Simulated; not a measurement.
# What each rung costs, and what it gives

Saddle point of CH$_{7}$NSSi, singlet (CH₇NSSi ([CH3][SiH]([NH2])[SH]) → CH₄SSi ([CH3][SiH][S]) + NH₃ (still joined by a long Si–N bond); bonds formed: N2–H4; bonds broken: S3–H4; bonds weakened to dative contacts: Si1–N2), PBE0-D4/def2-TZVP structure:

| atom | x (Å) | y (Å) | z (Å) |
| --- | --- | --- | --- |
| Si1 | -0.4921 | 0.2786 | -0.4097 |
| N2 | 1.2957 | 0.7073 | -0.3565 |
| S3 | -0.2524 | -0.5094 | -2.3003 |
| H4 | 1.1018 | 0.1098 | -1.5373 |
| H5 | -1.2344 | 1.5603 | -0.2581 |
| C6 | -0.8929 | -0.8395 | 1.0226 |
| H7 | 1.8904 | 0.2335 | 0.3135 |
| H8 | 1.5479 | 1.6873 | -0.4090 |
| H9 | -0.7865 | -0.3204 | 1.9792 |
| H10 | -0.2508 | -1.7235 | 1.0173 |
| H11 | -1.9269 | -1.1842 | 0.9383 |

Barriers are electronic and count from the start structure reached by relaxing down the imaginary mode.

Basis: as named in each row; cores frozen in the correlated methods. B3LYP uses VWN-RPA correlation. Extrapolation: Hartree–Fock as exp(−7.88 √X), correlation as X^−2.97.

Times are rough, for one single point on 4 threads of a shared host (Intel Xeon 6975P-C).

The estimate by CCSD(T) at an estimated basis limit (MP2 extrapolated from triple and quadruple zeta, plus CCSD(T) − MP2 in triple zeta) is 119.0 kJ/mol.

| method | basis | time (s) | barrier (kJ/mol) | method less estimate |
| --- | --- | --- | --- | --- |
| HF | STO-3G | under 1 | 249.9 | 130.9 |
| PBE-D4 | STO-3G | under 1 | 116.5 | -2.6 |
| SPW92 | def2-SVP | under 1 | 64.4 | -54.6 |
| B3LYP-D4 | 6-31G | under 1 | 96.5 | -22.5 |
| PBE-D4 | def2-SVP | under 1 | 82.7 | -36.4 |
| PBE0-D4 | def2-SVP | under 1 | 97.8 | -21.2 |
| SPW92 | def2-TZVPP | under 1 | 75.6 | -43.5 |
| BLYP-D4 | def2-TZVPP | 1 | 107.7 | -11.4 |
| PBE-D4 | def2-TZVPP | 1 | 91.8 | -27.2 |
| B3LYP-D4 | def2-TZVPP | 1 | 117.6 | -1.5 |
| BHLYP-D4 | def2-TZVPP | 1 | 134.5 | 15.5 |
| wB97M-V | def2-SVP | 2 | 110.2 | -8.8 |
| CCSD(T) | def2-SVP | 2 | 122.9 | 3.9 |
| CAM-B3LYP-D4 | def2-TZVPP | 2 | 123.9 | 4.9 |
| PBE0-D4 | def2-TZVPP | 2 | 105.5 | -13.6 |
| r2SCAN-D4 | def2-TZVPP | 2 | 103.1 | -16.0 |
| r2SCAN0-D4 | def2-TZVPP | 2 | 112.3 | -6.8 |
| RPA on PBE | def2-TZVPP | 2 | 123.1 | 4.1 |
| PBE-QIDH | def2-TZVPP | 2 | 113.9 | -5.1 |
| B2PLYP | def2-TZVPP | 3 | 118.4 | -0.7 |
| wB97X-V | def2-TZVPP | 3 | 123.2 | 4.2 |
| wB97M-V | def2-TZVPP | 4 | 119.7 | 0.7 |
| B97M-V | def2-TZVPP | 4 | 112.1 | -7.0 |
| MP2 | def2-QZVPP | 11 | 111.0 | -8.0 |
| CCSD(T) | def2-TZVPP | 24 | 121.8 | 2.8 |

All methods are single points on the PBE0-D4 structures.

The T1 diagnostic stays at or below 0.012.

Labels in which every atom is bracketed show which atoms are joined, not bond orders.
